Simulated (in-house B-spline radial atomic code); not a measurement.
Whole-atom quantities along the 110-electron series, configuration [Rn] 5f14 6d9 7s1. Breit and QED terms are first order and not part of the total energy; the density at the nucleus is averaged over the nuclear charge. Computed with a radial B-spline atomic code at the basis-set limit: Dirac-Hartree-Fock, average of the configuration, finite nuclei.

For ions that NIST doesn't list, the configuration is carried over from the isoelectronic series.

| ion | Z | E/Z² (Eh) | Σ<r²> (bohr²) | n(0)/Z³ (bohr⁻³) | Lamb diamagnetic shielding (ppm) | repulsion over attraction | Breit energy (eV) | vacuum polarisation (eV) | Dirac less non-relativistic energy (Eh) |
| --- | --- | --- | --- | --- | --- | --- | --- | --- | --- |
| Ds | 110 | -3.722 | 79.123 | 18.259 | 19941.3 | 0.12581 | 1953.78 | -690.72 | -5811.14 |
| Rg+ | 111 | -3.7473 | 68.539 | 19.421 | 20348.3 | 0.12457 | 2025.69 | -738.56 | -6094.46 |
| Cn2+ | 112 | -3.7729 | 61.35 | 20.612 | 20765 | 0.12328 | 2100.05 | -789.67 | -6390.32 |
| Fl4+ | 114 | -3.8252 | 51.518 | 23.288 | 21634.4 | 0.12055 | 2256.84 | -903.96 | -7023.98 |
| Mc5+ | 115 | -3.852 | 47.862 | 24.843 | 22089.8 | 0.11912 | 2339.61 | -968.26 | -7363.76 |
| Lv6+ | 116 | -3.8792 | 44.734 | 26.438 | 22558.3 | 0.11766 | 2425.32 | -1037.02 | -7718.69 |
| Ts7+ | 117 | -3.9068 | 42.009 | 28.216 | 23043.1 | 0.11617 | 2514.31 | -1111.65 | -8090.95 |
| Og8+ | 118 | -3.935 | 39.601 | 30.135 | 23544.4 | 0.11465 | 2606.7 | -1192.26 | -8480.91 |

(1) With what power of Z does the column «Breit energy (eV)» change over this range?

Answers

(1) A fit of the logarithm of its size against log Z from Z = 110 to 118 has slope 4.10.

Run times: 16 timed runs behind this needed 0.12 to 3.8 s of wall time each (median 1.1 s), on one thread (processor not recorded).
